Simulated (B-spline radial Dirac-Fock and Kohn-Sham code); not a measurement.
# Form factor and incoherent scattering function of K

System: the K atom, [Ar] 3d1 (an excited configuration).

Calculated with a radial B-spline solver, using Dirac-Fock densities. f₀ is the Fourier transform of the spherical electron density, S the Waller-Hartree incoherent function, and s = sin θ/λ.

```csv
s (Å⁻¹),f₀,S
0,19.000,0.000
0.06,17.544,1.591
0.07,17.328,1.793
0.09,16.898,2.252
0.12,16.155,3.047
0.15,15.296,3.897
0.18,14.377,4.744
0.23,12.850,6.064
0.29,11.213,7.441
0.36,9.713,8.765
0.46,8.286,10.191
0.57,7.328,11.302
0.72,6.410,12.455
0.9,5.406,13.628
1.13,4.187,14.860
1.42,2.976,15.969
1.78,2.067,16.809
2.24,1.525,17.419
2.81,1.238,17.888
3.52,1.023,18.290
4.42,0.789,18.615
5.55,0.548,18.828
6.96,0.341,18.937
```

f₀ starts at the number of electrons, 19, and has fallen to half at s ≈ 0.37 Å⁻¹. The sum of ⟨r²⟩ over the electrons is 126.5 bohr². It fixes the forward electron scattering factor, f_e(0) = (a₀/3)Σ⟨r²⟩ = 22.321 Å.
